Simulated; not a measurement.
## Redistribution: BH3 + B(CH3)(OH)2 → BH2(OH) + BH(CH3)(OH)

Species: BH3 (borane) `B`, singlet; B(CH3)(OH)2 (methylboronic acid), singlet; BH2(OH), singlet; BH(CH3)(OH), singlet. The partners trade H for OH; both sit on B, so the bond types are kept.

Shapes, held fixed at every level: PBE0-D4/def2-TZVP. Flexible molecules stand in one conformer, not always the lowest. Programs: an electronic-structure code. The zero-point and thermal change to 298 K, harmonic and unscaled (PBE0-D4/def2-TZVP), is +5.1 kJ/mol.

```csv
level,kind,ΔH(298 K) (kJ/mol),less CCSD(T)/CBS estimate
HF/def2-SVP,Hartree–Fock,-13.9,+8.0
PBE-D4/def2-TZVPP,GGA,-31.5,-9.6
PBE0-D4/def2-TZVPP,global hybrid,-25.6,-3.7
B2PLYP/def2-TZVPP,double hybrid,-25.0,-3.1
MP2/def2-SVP,perturbation theory,-29.9,-8.0
MP2/def2-TZVPP,perturbation theory,-21.8,+0.1
CCSD(T)/def2-TZVPP,coupled cluster or CI,-21.7,+0.2
CCSD(T)/CBS estimate,coupled cluster or CI,-21.9,0.0
```

The highest level, CCSD(T)/CBS estimate, gives ΔH(298 K) = -21.9 kJ/mol; the levels span -31.5 to -13.9. The column of differences is taken from that level and isn't an error. No measured value is set beside it here. The CBS estimate extrapolates MP2 from def2-TZVPP and def2-QZVPP and adds CCSD(T) − MP2 in the triple-zeta set, cores frozen.

Timing: 24 of the runs behind this (inputs of 4 to 9 atoms) took 0.3 s to 3.3 min of wall time each (median 2.2 s), on 2 threads (processor not recorded), plus one NVIDIA H100 GPU for one of the runs. Some GPUs were shared with other jobs. The program was a development build.
